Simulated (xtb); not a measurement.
xtb input (GFN2-xTB):

```bash
xtb mol.xyz --gfn 2 --ohess tight --chrg -1 --uhf 1
```
mol.xyz:
```
7

Si    -0.79065588     0.09547190    -0.06419382
P      1.34226364    -0.02227747    -0.62575558
H     -1.57180750    -0.87070726    -0.88478784
H     -1.21258315     1.46569078    -0.36447841
H     -1.05249098    -0.16178380     1.38774557
H      1.52221196    -1.25955267     0.10008843
H      1.76518461     0.72922495     0.49440595
```

Output:

```
-----------------------------------------------------------
     |                   =====================                   |
     |                           x T B                           |
     |                   =====================                   |
     |                         S. Grimme                         |
     |          Mulliken Center for Theoretical Chemistry        |
     |                    University of Bonn                     |
      -----------------------------------------------------------

   xtb is free software: you can redistribute it and/or modify it under
   the terms of the GNU Lesser General Public License as published by
   the Free Software Foundation, either version 3 of the License, or
   (at your option) any later version.

   xtb is distributed in the hope that it will be useful,
   but WITHOUT ANY WARRANTY; without even the implied warranty of
   MERCHANTABILITY or FITNESS FOR A PARTICULAR PURPOSE.  See the
   GNU Lesser General Public License for more details.

   Cite this work as:
   * C. Bannwarth, E. Caldeweyher, S. Ehlert, A. Hansen, P. Pracht,
     J. Seibert, S. Spicher, S. Grimme, WIREs Comput. Mol. Sci., 2020, 11,
     e01493. DOI: 10.1002/wcms.1493

   for GFN2-xTB:
   * C. Bannwarth, S. Ehlert and S. Grimme., J. Chem. Theory Comput., 2019,
     15, 1652-1671. DOI: 10.1021/acs.jctc.8b01176
   for GFN1-xTB:
   * S. Grimme, C. Bannwarth, P. Shushkov, J. Chem. Theory Comput., 2017,
     13, 1989-2009. DOI: 10.1021/acs.jctc.7b00118
   for GFN0-xTB:
   * P. Pracht, E. Caldeweyher, S. Ehlert, S. Grimme, ChemRxiv, 2019, preprint.
     DOI: 10.26434/chemrxiv.8326202.v1
   for GFN-FF:
   * S. Spicher and S. Grimme, Angew. Chem. Int. Ed., 2020, 59, 15665-15673.
     DOI: 10.1002/anie.202004239

   for ALPB and GBSA implicit solvation:
   * S. Ehlert, M. Stahn, S. Spicher, S. Grimme, J. Chem. Theory Comput.,
     2021, 17, 4250-4261. DOI: 10.1021/acs.jctc.1c00471

   for ddCOSMO and CPCM-X implicit solvation:
   * M. Stahn, S. Ehlert, S. Grimme, J. Phys. Chem. A,
     2023, XX, XXXX-XXXX. DOI: 10.1021/acs.jpca.3c04382

   for DFT-D4:
   * E. Caldeweyher, C. Bannwarth and S. Grimme, J. Chem. Phys., 2017,
     147, 034112. DOI: 10.1063/1.4993215
   * E. Caldeweyher, S. Ehlert, A. Hansen, H. Neugebauer, S. Spicher,
     C. Bannwarth and S. Grimme, J. Chem. Phys., 2019, 150, 154122.
     DOI: 10.1063/1.5090222
   * E. Caldeweyher, J.-M. Mewes, S. Ehlert and S. Grimme, Phys. Chem. Chem. Phys.
     2020, 22, 8499-8512. DOI: 10.1039/D0CP00502A

   for sTDA-xTB:
   * S. Grimme and C. Bannwarth, J. Chem. Phys., 2016, 145, 054103.
     DOI: 10.1063/1.4959605

   in the mass-spec context:
   * V. Asgeirsson, C. Bauer and S. Grimme, Chem. Sci., 2017, 8, 4879.
[...]
      molecular mass/u    :       64.0989645
   center of mass at/Å    :        0.2816928       0.0868144      -0.2508651
  moments of inertia/u·Å² :        0.7931882E+01   0.9708166E+02   0.9829381E+02
rotational constants/cm⁻¹ :        0.2125300E+01   0.1736438E+00   0.1715025E+00

 * 5 selected distances

     #   Z          #   Z                                           value/Å
     1  14 Si       3   1 H                                       1.5148151 (max)
     1  14 Si       4   1 H                                       1.4742008
     1  14 Si       5   1 H                                       1.4858150
     2  15 P        6   1 H                                       1.3852912 (min)
     2  15 P        7   1 H                                       1.4276678

 * 2 distinct bonds (by element types)

   Z      Z             #   av. dist./Å        max./Å        min./Å
   1 H   14 Si          3     1.4916103     1.5148151     1.4742008
   1 H   15 P           2     1.4064795     1.4276678     1.3852912

           -------------------------------------------------
          |               Frequency Printout                |
           -------------------------------------------------
 projected vibrational frequencies (cm⁻¹)
eigval :       -0.00    -0.00    -0.00     0.00     0.00     0.00
eigval :      183.13   281.08   300.96   356.78   511.95   744.98
eigval :      768.01   853.18   912.84  1270.77  1695.57  1763.52
eigval :     2006.67  2105.25  2215.97
Molecule has no symmetry elements
It seems to be the C1 point group
 reduced masses (amu)
   1: 22.13   2: 23.38   3: 27.77   4: 27.54   5: 24.11   6:  6.04   7:  1.95   8:  2.50
   9: 22.24  10:  5.88  11:  7.75  12:  4.40  13:  1.92  14:  2.31  15:  1.68  16:  1.85
  17:  1.88  18:  1.57  19:  1.79  20:  1.75  21:  1.84
 IR intensities (km·mol⁻¹)
   1:  8.80   2:  3.58   3: 13.92   4: 15.38   5:  7.46   6:  0.30   7:  4.23   8: 81.33
   9: 14.73  10: 26.75  11: 23.17  12:120.97  13:153.16  14:445.64  15:295.20  16:168.93
  17:******  18:196.28  19:404.76  20:271.88  21:354.18
 Raman intensities (Ä⁴*amu⁻¹)
   1:  0.00   2:  0.00   3:  0.00   4:  0.00   5:  0.00   6:  0.00   7:  0.00   8:  0.00
   9:  0.00  10:  0.00  11:  0.00  12:  0.00  13:  0.00  14:  0.00  15:  0.00  16:  0.00
  17:  0.00  18:  0.00  19:  0.00  20:  0.00  21:  0.00
 output can be read by thermo (or use thermo option).
 writing <g98.out> molden fake output.
 recommended (thermochemical) frequency scaling factor: 1.0
           -------------------------------------------------
          |             Thermodynamic Functions             |
           -------------------------------------------------

c1  symmetry found (for desy threshold:  0.10E+00) used in thermo

          ...................................................
          :                      SETUP                      :
          :.................................................:
          :  # frequencies                          15      :
          :  # imaginary freq.                       0      :
          :  linear?                             false      :
          :  only rotor calc.                    false      :
          :  symmetry                               c1      :
          :  rotational number                       1      :
          :  scaling factor                  1.0000000      :
          :  rotor cutoff                   50.0000000 cm⁻¹ :
          :  imag. cutoff                  -20.0000000 cm⁻¹ :
          :.................................................:

    mode    ω/cm⁻¹     T·S(HO)/kcal·mol⁻¹    T·S(FR)/kcal·mol⁻¹   T·S(vib)
   ------------------------------------------------------------------------
       1    183.13    -0.68463 ( 99.45%)    -0.67158 (  0.55%)    -0.68456
       2    281.08    -0.45531 ( 99.90%)    -0.54480 (  0.10%)    -0.45540
   ------------------------------------------------------------------------

   temp. (K)  partition function   enthalpy   heat capacity  entropy
                                   cal/mol     cal/K/mol   cal/K/mol   J/K/mol
 298.15  VIB   4.34                 1466.887     10.776      7.836
         ROT  0.210E+05              888.752      2.981     22.760
         INT  0.911E+05             2355.639     13.757     30.596
         TR   0.497E+27             1481.254      4.968     38.375
         TOT                        3836.8931    18.7255    68.9712   288.5753

       T/K    H(0)-H(T)+PV         H(T)/Eh          T*S/Eh         G(T)/Eh
   ------------------------------------------------------------------------
    298.15    0.611448E-02    0.424983E-01    0.327704E-01    0.972787E-02
   ------------------------------------------------------------------------

         :::::::::::::::::::::::::::::::::::::::::::::::::::::
         ::                  THERMODYNAMIC                  ::
         :::::::::::::::::::::::::::::::::::::::::::::::::::::
         :: total free energy          -6.912949801148 Eh   ::
         ::.................................................::
         :: total energy               -6.922677672418 Eh   ::
         :: zero point energy           0.036383814828 Eh   ::
         :: G(RRHO) w/o ZPVE           -0.026655943559 Eh   ::
         :: G(RRHO) contrib.            0.009727871269 Eh   ::
         :::::::::::::::::::::::::::::::::::::::::::::::::::::

optimized geometry written to: xtbopt.xyz

           -------------------------------------------------
          | TOTAL ENERGY               -6.922677672418 Eh   |
          | TOTAL ENTHALPY             -6.880179379207 Eh   |
          | TOTAL FREE ENERGY          -6.912949801148 Eh   |
Note: The following floating-point exceptions are signalling: IEEE_UNDERFLOW_FLAG IEEE_DENORMAL
normal termination of xtb
          | GRADIENT NORM               0.000174626641 Eh/α |
          | HOMO-LUMO GAP               2.307241345841 eV   |
           -------------------------------------------------

------------------------------------------------------------------------
------------------------------------------------------------------------
 total:
 SCF:
 ANC optimizer:
 analytical hessian:
```
